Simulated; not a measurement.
C₃H₅Si, SMILES `[C]#C[SiH2]C` radical. Charge 0, multiplicity 2.

Cartesian coordinates in Å:
```
C 2.5729 -1.5132 0.4139
C 1.7287 -0.6522 0.2848
Si 0.4174 0.6140 0.0821
C -1.2252 -0.2137 -0.2133
H 0.8030 1.4760 -1.0639
H 0.3951 1.4354 1.3188
H -2.0101 0.5366 -0.3361
H -1.1911 -0.8275 -1.1155
H -1.4907 -0.8553 0.6292
```

(1) What are the harmonic wavenumbers in cm⁻¹ at PBE0-D4/def2-TZVP (finite differences of forces, unscaled)? (Estimate.)

(2) Is this a minimum?

(3) Give the ideal-gas thermochemistry at 298.15 K and 1 bar (rigid rotor, harmonic oscillator; point group Cs, symmetry number 1).

Answers

(1) Computed: 118, 145, 190, 277, 487, 611, 681, 706, 751, 883, 902, 949, 1277, 1446, 1450, 2158, 2232, 2232, 3056, 3142, 3148.

(2) Yes, all 21 modes are real.

(3) Zero-point energy 160.6 kJ/mol; H(298) − E = 179.1 kJ/mol; entropy 323.3 J/(mol·K), of which translation 161.7, rotation 105.2, vibration 50.6, electronic 5.8; G(298) − E = 82.7 kJ/mol.

Wall-clock times of runs on this molecule (9 atoms): PBE0-D4/def2-TZVP relaxation, 25 s; PBE0-D4/def2-TZVP vibrational analysis, 70 s. They ran on 4 threads of AMD EPYC 7B13. The hosts were shared, so the times are rough. The program was a development build.
